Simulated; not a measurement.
The numbers below are computed, except where a source is named.
Species: No49+. Configuration: [Kr] 4d10 4f7.

Level of theory: scalar-relativistic Kohn-Sham, PBE, spin-unpolarised, spherical densities, point nucleus (a radial shooting solver on a logarithmic mesh with Libxc functionals).

Energy parts (eV):
part                       energy
total                  -953589.75
kinetic                1196396.66
electron-nucleus      -2357046.25
Hartree                 220109.34
exchange-correlation    -13049.51

Orbitals (lengths in bohr, moments of r in powers of bohr):
orbital  occ.  eigenvalue (eV)      <r>
1s          2        -152697.4  0.01157
2s          2        -31523.74  0.04855
2p          6        -25462.26  0.04690
3s          2        -9802.580   0.1253
3p          6        -8154.490   0.1321
3d         10        -6979.098   0.1207
4s          2        -4067.712   0.2610
4p          6        -3503.864   0.2821
4d         10        -3044.284   0.2852
4f          7        -2619.809   0.2650
5s          0        -2180.792   0.4692
5p          0        -1946.979   0.5059

The highest occupied level is 4f at -2619.8 eV. The density falls to 0.001 e/bohr^3 at r = 0.86 bohr.

Timing: the calculation behind this took 0.13 s (wall time) on one thread (processor not recorded).
